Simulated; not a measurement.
Reactions of GaH$_{5}$N$_{2}$O (`[NH2][Ga]([NH2])[OH]`).

Isolated molecules relaxed with PBE0-D4/def2-TZVP; ΔE leaves out vibrations. CCSD(T)/CBS adds triple-zeta CCSD(T) − MP2 to the extrapolated MP2 energy (def2 sets, frozen cores). This one scheme is used for every species. Functionals use def2-TZVPP. Elements past krypton have def2 core potentials. For Br, Ga, Hf outer-core shells are correlated without core-valence functions, which leaves a few kJ/mol of doubt a bond. Scalar relativity is left out up to krypton. Each species was taken in one conformer, which may not be the lowest.

```tsv
reaction	B2PLYP (kJ/mol)	PBE-D4 (kJ/mol)	MP2/CBS(def2) (kJ/mol)	PBE0-D4 (kJ/mol)
`[NH2][Ga]([NH2])[OH]` + dimethylamine → `C[N](C)[Ga]([NH2])[NH2]` + H₂O	35	26	19	26
`[NH2][Ga]([NH2])[OH]` + `CC(O)(O)F` → `[CH3][Ga]([NH2])[OH]` + `NC(O)(O)F`	35	26	40	27
`[NH2][Ga]([NH2])[OH]` + `C[N](C)[Zn][Br]` → `C[N](C)[Ga]([NH2])[OH]` + `[NH2][Zn][Br]`	-7	-10	-9	-9
`[NH2][Ga]([NH2])[OH]` + H–F → `[NH2][Ga]([NH2])[F]` + H₂O	-40	-38	-31	-38
`[NH2][Ga]([NH2])[OH]` + `[NH2][Hf]([F])([Cl])[Cl]` → `[NH2][Ga]([NH2])[NH2]` + `[OH][Hf]([F])([Cl])[Cl]`	-40	-37	-44	-40
```

Task: Give the CCSD(T)/CBS values in the same order. (Best estimate.)

Result: Computed: 22, 37, -9, -33, -43 kJ/mol.

Largest T1 diagnostic: 0.015, for `[OH][Hf]([F])([Cl])[Cl]`.

Wall-clock times of runs on species here: PBE0-D4/def2-TZVP vibrational analysis (13 runs), 0.8 s to 6.3 min each. They ran on 2 to 4 threads of various AMD EPYC, Arm Neoverse and Intel Xeon processors (where recorded), plus one NVIDIA H100 GPU for 2 of the runs. Some shared hosts and GPUs; development build.
